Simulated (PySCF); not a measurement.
**Electron correlation in At³⁺ (astatine, charge +3)**

Starting occupation: [Xe] 4f14 5d10 6s2 6p2, 6p1/2 with m_j = -1/2, +1/2. Calculation: PySCF 2.14, in x2c-TZVPall-2c (11s11p9d3f, 110 functions); X2C-1e with screened-nucleus spin-orbit coupling, Gaussian nucleus. Frozen: [Kr] 4d10 4f14; 22 electrons correlated; the 24 highest virtual spinors left out.

MP2 pair energies summed by pair of shells (mhartree):

| pair | energy | share (%) |
| --- | --- | --- |
| 5d3/2-5d5/2 | -119.79 | 21.2 |
| 5d5/2-5d5/2 | -89.13 | 15.8 |
| 5d5/2-6s1/2 | -46.32 | 8.2 |
| 5d3/2-5d3/2 | -37.87 | 6.7 |
| 5d5/2-6p1/2 | -30.66 | 5.4 |
| 5d5/2-5p3/2 | -29.71 | 5.3 |
| 5d3/2-6s1/2 | -28.90 | 5.1 |
| 5d3/2-5p3/2 | -21.07 | 3.7 |
| 5d3/2-6p1/2 | -19.70 | 3.5 |
| 6p1/2-6s1/2 | -18.73 | 3.3 |
| 6s1/2-6s1/2 | -13.87 | 2.5 |
| 6p1/2-6p1/2 | -13.50 | 2.4 |
| 5d5/2-5p1/2 | -13.34 | 2.4 |
| 5p3/2-5p3/2 | -12.29 | 2.2 |
| 5p1/2-5p3/2 | -10.07 | 1.8 |
| 5d5/2-5s1/2 | -9.91 | 1.8 |
| 5d3/2-5p1/2 | -8.59 | 1.5 |
| 5p3/2-6s1/2 | -8.00 | 1.4 |
| 5p3/2-5s1/2 | -7.04 | 1.2 |
| 5d3/2-5s1/2 | -6.62 | 1.2 |
| 5p3/2-6p1/2 | -5.35 | 0.9 |
| 5p1/2-5s1/2 | -3.26 | 0.6 |
| 5p1/2-5p1/2 | -2.82 | 0.5 |
| 5p1/2-6s1/2 | -2.70 | 0.5 |
| 5s1/2-5s1/2 | -2.08 | 0.4 |
| 5p1/2-6p1/2 | -1.56 | 0.3 |
| 5s1/2-6s1/2 | -1.03 | 0.2 |
| 5s1/2-6p1/2 | -0.68 | 0.1 |

Total MP2 correlation energy: -564.59 mhartree.

This basis was not built for core-valence correlation, so the inner-shell part is incomplete.

Run time: the PySCF run behind this needed 1.7 s of wall time on one thread of Arm Neoverse V2. The host was shared with other jobs. Work shared with other runs, such as the integrals, isn't counted.
